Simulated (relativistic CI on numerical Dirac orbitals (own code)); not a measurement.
**Energy levels of Og15+**

Calculated at this level of theory: Dirac-Coulomb-Breit CI, orbitals from a KLI potential per configuration, model QED (radiative potential, 1s self-energy scaled to tabulated hydrogen-like ionisation energies up to Z = 110 and extrapolated), unscaled Slater integrals (own radial code, finite nucleus).

CI space (outside the closed core [Xe] 4f14 5d10): 5f¹⁴6s²6p⁶6d³, 5f¹⁴6s²6p⁶6d²7s, 5f¹⁴6s²6p⁶6d²6f, 5f¹⁴6s²6p⁵6d⁴, 5f¹⁴6s²6p⁶6d²7p, 5f¹⁴6s²6p⁶6d²5g, 5f¹⁴6s²6p⁶6d7s7p, 5f¹⁴6s²6p⁶6d6f7s, 5f¹⁴6s²6p⁶6d²6g, 5f¹⁴6s²6p⁵6d³6f, 5f¹⁴6s²6p⁶6d5g7p, 5f¹⁴6s²6p⁶6d²7d, 5f¹⁴6s²6p⁶6d5g6f, 5f¹⁴6s²6p⁶6d²8s, 5f¹⁴6s6p⁶6d⁴, 5f¹³6s²6p⁶6d³5g, 5f¹⁴6s²6p⁵6d³7s, 5f¹³6s²6p⁶6d⁴, 5f¹⁴6s²6p⁶6d²8p, 5f¹⁴6s²6p⁶6d²7f, 5f¹⁴6s²6p⁶6d6g7p, 5f¹⁴6s²6p⁶6d6f6g, 5f¹⁴6s²6p⁶6d²9s, 5f¹⁴6s²6p⁵6d³8s, 5f¹⁴6s²6p⁶6d7s², 5f¹⁴6s²6p⁶6f7s², 5f¹⁴6s²6p⁶7s²7p, 5f¹⁴6s²6p⁶5g7s², 5f¹⁴6s²6p⁶6g7s², 5f¹⁴6s²6p⁶6d5g², 5f¹⁴6s²6p⁶5g²7s, 5f¹⁴6s²6p⁶5g²6f, 5f¹⁴6s²6p⁶5g²7p, 5f¹⁴6s²6p⁶5g³, 5f¹⁴6s²6p⁶5g²6g, 5f¹⁴6s²6p⁶6d6f², 5f¹⁴6s²6p⁶6f²7s, 5f¹⁴6s²6p⁶6f³, 5f¹⁴6s²6p⁶6f²7p, 5f¹⁴6s²6p⁶5g6f², 5f¹⁴6s²6p⁶6f²6g, 5f¹⁴6s²6p⁶6d5g7s, 5f¹⁴6s²6p⁶5g6f7s, 5f¹⁴6s²6p⁶5g7s7p, 5f¹⁴6s²6p⁶5g6g7s, 5f¹⁴6s²6p⁶6d7p², 5f¹⁴6s²6p⁶7s7p², 5f¹⁴6s²6p⁶6f7p², 5f¹⁴6s²6p⁶7p³, 5f¹⁴6s²6p⁶5g7p², 5f¹⁴6s²6p⁶6g7p², 5f¹⁴6s²6p⁶6d6f7p, 5f¹⁴6s²6p⁶6f7s7p, 5f¹⁴6s²6p⁶5g6f7p, 5f¹⁴6s²6p⁶6f6g7p, 5f¹⁴6s²6p⁶6d6g², 5f¹⁴6s²6p⁶6g²7s, 5f¹⁴6s²6p⁶6f6g², 5f¹⁴6s²6p⁶6g²7p, 5f¹⁴6s²6p⁶5g6g², 5f¹⁴6s²6p⁶6g³, 5f¹⁴6s6p⁶6d²7s², 5f¹⁴6s6p⁶6d6f7s², 5f¹⁴6s6p⁶6d7s²7p, 5f¹⁴6s6p⁶6d5g7s², 5f¹⁴6s6p⁶6d6g7s². Double excitations out of closed p, d and f shells are left out; levels of such configurations are missing from the list, as are those of other unlisted configurations, and high levels can miss mixing partners. These lack a partner that the ground configuration has and come out too high: 5f¹⁴6s²6p⁵6d³6f, 5f¹⁴6s²6p⁶6d²7d, 5f¹⁴6s²6p⁶6d²8s, 5f¹³6s²6p⁶6d³5g, 5f¹⁴6s²6p⁵6d³7s.

The lowest level is 5f¹⁴6s²6p⁶6d³ ⁴F3/2, with 47 % of that term; Hund's rules for 5f¹⁴6s²6p⁶6d³ give ⁴F with J = 3/2, in agreement.

```
No.  Configuration  Term     J  E (cm⁻¹)   %    Next component (%)    jj configuration (%)
  1  5f¹⁴6s²6p⁶6d³    ⁴F   3/2         0  47                 37 ²D            6d3/2^3 (97)
  2  5f¹⁴6s²6p⁶6d³    ⁴F   5/2     62159  83                 15 ²D      6d3/2^2 6d5/2 (98)
  3  5f¹⁴6s²6p⁶6d³    ⁴P   3/2     69539  38                 31 ⁴F      6d3/2^2 6d5/2 (97)
  4  5f¹⁴6s²6p⁶6d³    ²G   7/2     75197  48                 34 ⁴F      6d3/2^2 6d5/2 (95)
  5  5f¹⁴6s²6p⁶6d³    ²H   9/2     75856  45                 41 ²G      6d3/2^2 6d5/2 (98)
  6  5f¹⁴6s²6p⁶6d³    ⁴P   1/2     76184  56                 42 ²P      6d3/2^2 6d5/2 (99)
  7  5f¹⁴6s²6p⁶6d³    ²D   5/2    104585  39                 37 ⁴P      6d3/2^2 6d5/2 (92)
  8  5f¹⁴6s²6p⁶6d³    ⁴F   7/2    136280  63                 33 ²G      6d3/2 6d5/2^2 (97)
  9  5f¹⁴6s²6p⁶6d³    ⁴F   9/2    142268  51                 41 ²H      6d3/2 6d5/2^2 (97)
 10  5f¹⁴6s²6p⁶6d³    ⁴P   3/2    148102  41                 37 ²D      6d3/2 6d5/2^2 (98)
 11  5f¹⁴6s²6p⁶6d³    ²P   1/2    150461  56                 43 ⁴P      6d3/2 6d5/2^2 (98)
 12  5f¹⁴6s²6p⁶6d³    ²D   5/2    153818  37                 37 ⁴P      6d3/2 6d5/2^2 (93)
 13  5f¹⁴6s²6p⁶6d³    ²H  11/2    154512  99  1 5f¹⁴6s²6p⁵6d³6f ²H      6d3/2 6d5/2^2 (99)
 14  5f¹⁴6s²6p⁶6d³    ²D   5/2    163712  46                 38 ²F      6d3/2 6d5/2^2 (96)
 15  5f¹⁴6s²6p⁶6d³    ²F   7/2    165217  79                 18 ²G      6d3/2 6d5/2^2 (97)
 16  5f¹⁴6s²6p⁶6d³    ²D   3/2    190288  73                 20 ²P      6d3/2 6d5/2^2 (91)
 17  5f¹⁴6s²6p⁶6d³    ²G   9/2    216038  50                 36 ⁴F            6d5/2^3 (97)
 18  5f¹⁴6s²6p⁶6d³    ²D   3/2    232705  49                 35 ²P            6d5/2^3 (91)
 19  5f¹⁴6s²6p⁶6d³    ²D   5/2    247549  61                 21 ²F            6d5/2^3 (95)
 20      6d²(3F)7s    ⁴F   3/2    307061  78                 19 ²D         6d3/2^2 7s (98)
 21      6d²(3F)7s    ⁴F   5/2    314306  44                 28 ²F         6d3/2^2 7s (97)
 22      6d²(3P)7s    ⁴P   1/2    338816  59                 27 ²S         6d3/2^2 7s (95)
 23      6d²(3F)7s    ⁴F   7/2    377940  87                 11 ²F     6d3/2 6d5/2 7s (98)
 24      6d²(3F)7s    ⁴F   5/2    383532  52                 19 ²F     6d3/2 6d5/2 7s (97)
 25      6d²(3P)7s    ⁴P   3/2    391331  84                 10 ²D     6d3/2 6d5/2 7s (99)
 26      6d²(3F)7s    ²F   5/2    395547  46                 38 ⁴P     6d3/2 6d5/2 7s (99)
 27      6d²(1G)7s    ²G   9/2    396499  60                 39 ⁴F     6d3/2 6d5/2 7s (95)
 28      6d²(3P)7s    ²P   3/2    404144  45                 31 ²D     6d3/2 6d5/2 7s (95)
 29      6d²(1G)7s    ²G   7/2    405021  72                 27 ²F     6d3/2 6d5/2 7s (99)
 30      6d²(3P)7s    ²P   1/2    409978  72                 25 ⁴P     6d3/2 6d5/2 7s (96)
 31      6d²(3F)7s    ⁴F   9/2    457782  60                 39 ²G         6d5/2^2 7s (95)
 32      6d²(3F)7p   ⁴G°   5/2    463341  52                36 ²F°      6d3/2^2 7p1/2 (98)
 33      6d²(1D)7s    ²D   5/2    468798  50                 42 ⁴P         6d5/2^2 7s (99)
 34      6d²(3F)7s    ²F   7/2    471923  61                 26 ²G         6d5/2^2 7s (98)
 35      6d²(3F)7p   ²D°   3/2    476935  41                34 ⁴F°      6d3/2^2 7p1/2 (96)
 36      6d²(3P)7s    ²P   3/2    479752  51                 38 ²D         6d5/2^2 7s (96)
 37      6d²(1S)7p   ²P°   1/2    496536  42                40 ⁴D°      6d3/2^2 7p1/2 (96)
 38      6d²(1S)7s    ²S   1/2    501950  71                 16 ⁴P         6d5/2^2 7s (97)
 39     6p⁵6d⁴(3P)   ⁴P°   3/2    537343  21                18 ⁴D°    6p3/2^3 6d3/2^4 (91)
 40      6d²(3F)7p   ⁴G°   7/2    540295  55                18 ²G°  6d3/2 6d5/2 7p1/2 (98)
 41      6d²(3F)7p   ⁴F°   5/2    540941  35                23 ²D°  6d3/2 6d5/2 7p1/2 (97)
 42      6d²(3P)7p   ⁴D°   3/2    550223  29                27 ²D°  6d3/2 6d5/2 7p1/2 (96)
 43      6d²(3P)7p   ⁴P°   1/2    553356  46                27 ⁴D°  6d3/2 6d5/2 7p1/2 (97)
 44      6d²(3P)7p   ²D°   5/2    557028  26                26 ²F°  6d3/2 6d5/2 7p1/2 (94)
 45      6d²(1G)7p   ²H°   9/2    557087  47                33 ²G°  6d3/2 6d5/2 7p1/2 (95)
```

Energies count from the lowest computed level; ° marks odd parity. Percentages are summed over parent terms; the parents shown are those of the largest component, closed shells are left out there. Filled j subshells are mostly left out of the jj labels.

The mean weight of the leading LS term, summed over parents, in these 45 levels is 54 %, and that of the leading jj configuration (from the same eigenvectors) 96 %, so jj coupling describes them better and the LS labels are nominal.

At this charge energies of transitions that change n are usually good to better than 1 %, and those within a shell (Δn = 0) to a few per cent. Terms inside the open d or f shell come out 10 to 20 % too wide with unscaled integrals. Levels and lines within the n = 5 or 6 shells can be off by up to 10 % or somewhat more, and those that change n by about 2 %, since core polarisation is missing.

LS names give the leading component of a level, which can be under half, so a name can repeat, a term be missing and a line seem to break the LS rules.

Timing: the calculation behind this took 22 s of wall time on one thread of Arm Neoverse V2. The host was shared with other jobs.
